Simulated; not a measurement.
Reaction (formal exchange of groups at a Ga–C bond): `[CH3][Ga]([CH3])[NH2]` + `CCCCCCCCCCC` → `[CH3][GaH][NH2]` + `CCCCCCCCCCCC`

Program: an electronic-structure code. Geometries: PBE0-D4/def2-TZVP. ΔE: electronic, gas phase. CCSD(T)/CBS adds triple-zeta CCSD(T) − MP2 to the extrapolated MP2 energy (def2 sets, frozen cores). DFT in def2-TZVPP. For Ga outer-core shells are correlated without core-valence functions, which leaves a few kJ/mol of doubt a bond. Scalar relativity is left out up to krypton. Each species was taken in one conformer, which may not be the lowest.

`[CH3][Ga]([CH3])[NH2]`:

Z-matrix (Å, degrees):
```
C
Ga 1 1.967
H 1 1.091 2 111.8
H 1 1.093 2 110.6 3 120.7
H 1 1.093 2 110.6 3 -120.8
C 2 1.967 1 126.1 3 179.4
N 2 1.824 1 117.0 3 -0.5
H 6 1.093 2 110.6 1 -60.0
H 6 1.093 2 110.6 1 58.5
H 6 1.091 2 111.7 1 179.3
H 7 1.006 2 124.2 1 -179.9
H 7 1.006 2 124.2 1 -0.1
```

`CCCCCCCCCCC`:

Cartesian coordinates in Å:
```
C -3.285 -1.473 3.306
C -2.028 -0.690 2.970
C -1.089 -1.440 2.039
C 0.167 -0.655 1.698
C 1.165 -1.412 0.830
C 0.632 -1.859 -0.528
C 0.057 -0.746 -1.395
C 1.045 0.358 -1.734
C 0.455 1.414 -2.656
C 1.430 2.509 -3.066
C 1.911 3.375 -1.912
H -3.039 -2.420 3.796
H -3.854 -1.709 2.403
H -3.942 -0.914 3.976
H -2.302 0.266 2.509
H -1.493 -0.437 3.893
H -0.807 -2.395 2.500
H -1.631 -1.697 1.121
H -0.118 0.283 1.206
H 0.664 -0.361 2.629
H 2.052 -0.787 0.686
H 1.510 -2.297 1.376
H 1.445 -2.351 -1.075
H -0.136 -2.626 -0.384
H -0.818 -0.305 -0.902
H -0.319 -1.185 -2.326
H 1.397 0.831 -0.811
H 1.933 -0.081 -2.207
H 0.072 0.920 -3.557
H -0.416 1.870 -2.168
H 2.294 2.053 -3.565
H 0.950 3.147 -3.816
H 2.556 4.183 -2.266
H 1.066 3.832 -1.388
H 2.480 2.799 -1.180
```

`[CH3][GaH][NH2]`:

Cartesian coordinates in Å:
```
C 1.419 0.017 -0.472
Ga -0.310 0.646 0.211
N -1.634 -0.579 0.451
H 2.216 0.245 0.239
H 1.667 0.523 -1.408
H 1.414 -1.059 -0.652
H -0.681 2.122 0.579
H -2.551 -0.354 0.795
H -1.539 -1.561 0.256
```

`CCCCCCCCCCCC`:

Z-matrix (Å, degrees):
```
C
C 1 1.518
H 1 1.094 2 111.1
H 1 1.092 2 111.7 3 -120.3
H 1 1.094 2 111.0 3 119.5
C 2 1.519 1 113.1 3 -59.4
H 2 1.096 1 109.6 3 178.7
H 2 1.096 1 109.7 3 62.7
C 6 1.519 2 113.6 1 -178.1
H 6 1.098 2 109.2 1 -56.0
H 6 1.097 2 109.3 1 59.3
C 9 1.520 6 113.1 2 -177.9
H 9 1.096 6 108.8 2 59.4
H 9 1.098 6 109.5 2 -55.9
C 12 1.524 9 114.4 6 -178.7
H 12 1.096 9 109.6 6 -54.8
H 12 1.096 9 108.7 6 59.9
C 15 1.527 12 116.6 9 62.2
H 15 1.097 12 108.6 9 -60.5
H 15 1.096 12 108.6 9 -175.3
C 18 1.531 15 115.2 12 62.1
H 18 1.095 15 107.2 12 -176.9
H 18 1.095 15 110.1 12 -63.0
C 21 1.527 18 116.1 15 -90.2
H 21 1.097 18 108.7 15 33.4
H 21 1.096 18 109.0 15 148.1
C 24 1.521 21 113.8 18 -68.9
H 24 1.097 21 108.6 18 170.4
H 24 1.093 21 110.1 18 54.9
C 27 1.524 24 114.0 21 -177.7
H 27 1.096 24 108.6 21 -55.8
H 27 1.097 24 110.1 21 59.7
C 30 1.520 27 114.0 24 -67.3
H 30 1.097 27 109.1 24 55.6
H 30 1.095 27 108.9 24 170.9
H 33 1.093 30 111.3 27 -177.6
H 33 1.092 30 112.0 27 62.2
H 33 1.094 30 110.8 27 -57.9
```

```tsv
level	ΔE (eV)
PBE-D4	0.38
PBE0-D4	0.37
CAM-B3LYP-D4	0.36
ωB97X-V	0.35
PBE	0.45
PBE0	0.45
r2SCAN0	0.44
LC-ωPBE	0.45
```

**Question.** What does CCSD(T)/CBS give? (Estimate.)

**Answer.** Computed: +0.42 eV. The listed levels differ from it by -0.04, -0.05, -0.06, -0.07, 0.03, 0.03, 0.02, 0.03 eV.

Largest T1 diagnostic among the species: 0.013.

From BLYP to BHLYP (50 % exact exchange), in def2-TZVPP and without D4, ΔE moves by −0.07 eV. The D4 term adds −0.11 eV with B3LYP and −0.07 eV with PBE0; it sums over pairs of atoms, weighted by their polarisabilities, and B3LYP, whose exchange is more repulsive, gets the larger term.

B3LYP here is the variant with VWN-RPA as its local correlation; programs differ in this.

CCSD(T)/CBS has its own doubt, a few kJ/mol and more with outer-core shells, so smaller differences from it don't rank the levels.

Wall times of runs on species here (9 to 38 atoms): PBE0-D4/def2-TZVPP single point (4 runs), 3.1 to 22 s each on 2 to 11 threads, plus one NVIDIA H100 GPU for 2 of the runs; CAM-B3LYP-D4/def2-TZVPP single point (4 runs), 3.9 to 23 s each on 2 to 11 threads, plus one NVIDIA H100 GPU for 2 of the runs; B3LYP-D4/def2-TZVPP single point (4 runs), 4.5 to 27 s each on 2 to 11 threads, plus one NVIDIA H100 GPU for 2 of the runs; LC-wPBE/def2-TZVPP single point (2 runs), 4.1 to 29 s each on one NVIDIA H100 GPU, with 11 threads; PBE0-D4/def2-TZVP relaxation (4 runs), 35 to 69 s each on 2 to 11 threads, plus one NVIDIA H100 GPU for 2 of the runs; CCSD(T)/def2-TZVPP single point (4 runs), 85 s to 6.1 min each on 2 to 11 threads, plus one NVIDIA H100 GPU for 2 of the runs. The processor was AMD EPYC 7R13 (where recorded). Some hosts were shared, and the program was a development build.
